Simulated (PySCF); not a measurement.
Vertical excitations of a molecule C3H6O2Si from TDDFT-PBE/def2-SVPD (PySCF), as energy in eV (oscillator strength): 5.23 (0.002), 5.99 (0.005), 6.02 (0.004), 6.21 (0.022), 6.25 (0.020), 6.30 (0.001), 6.49 (0.020), 6.53 (0.055), 6.66 (0.014), 6.74 (0.022). Lowest triplet (TDA): 4.55 eV. The structure is a stationary point at PBE0-D3(BJ)/def2-SVP. Other conformers were not sampled.

Task: Which molecule gave these data?
A. [SiH3]O[C@@H]1C=CO1
B. C=C1OCO[SiH2]1
C. C=C=C[SiH](O)O
D. C#CCO[SiH2]O

Result: C, C=C=C[SiH](O)O
